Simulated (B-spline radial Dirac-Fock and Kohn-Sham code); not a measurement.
Energy-loss ionisation edge N5 of Lr

System: atomic lawrencium, configuration [Rn] 5f14 7s2 7p1. The computed values come from a radial B-spline solver: the first Born approximation with generalised oscillator strengths from a Dirac-Hartree-Slater potential (longitudinal and transverse terms; continuum final states only, so no white lines or fine structure). The edge is taken at 1109.0 eV (orbital energy of the model).

Input of the calculation (task.json; shells as n, l, electrons):

```json
{"items": [{
  "Z": 103,
  "q": 0,
  "cfg": [[1, 0, 2], [2, 0, 2], [2, 1, 6], [3, 0, 2], [3, 1, 6], [3, 2, 10], [4, 0, 2], [4, 1, 6], [4, 2, 10], [4, 3, 14], [5, 0, 2], [5, 1, 6], [5, 2, 10], [5, 3, 14], [6, 0, 2], [6, 1, 6], [7, 0, 2], [7, 1, 1]],
  "A": 266,
  "rrms": 5.9465,
  "do": "eels",
  "beams": [[60, 5], [60, 10], [60, 20], [60, 50], [80, 5], [80, 100], [100, 10], [100, 20], [100, 50], [120, 100], [200, 5], [200, 100], [300, 5], [300, 50]]
}]}
```

Command: `python xray2_run.py task.json out`

Edge shape dσ/dE in barn per eV:

```
E − edge (eV)  60 kV, 50 mrad  80 kV, 5 mrad  300 kV, 5 mrad
            1            2.54          0.186           0.421
            3            2.98          0.234           0.530
            6            4.04          0.353           0.802
           10            5.60          0.529            1.21
           15            6.88          0.672            1.54
           20            7.56          0.747            1.72
           30            8.39          0.834            1.94
           40            8.82          0.872            2.04
           50            8.95          0.871            2.05
           65            9.05          0.849            2.02
           80            9.30          0.829            1.99
          100            9.77          0.799            1.94
          125            10.2          0.758            1.87
          150            10.3          0.717            1.79
          200            9.59          0.629            1.62
          250            8.71          0.550            1.46
          300            7.88          0.481            1.31
```

For the first setting the maximum lies 150 eV above the edge, a delayed edge: the centrifugal barrier keeps slow electrons of high angular momentum away from the core. The intensity 300 eV above the edge is 77 % of the maximum.
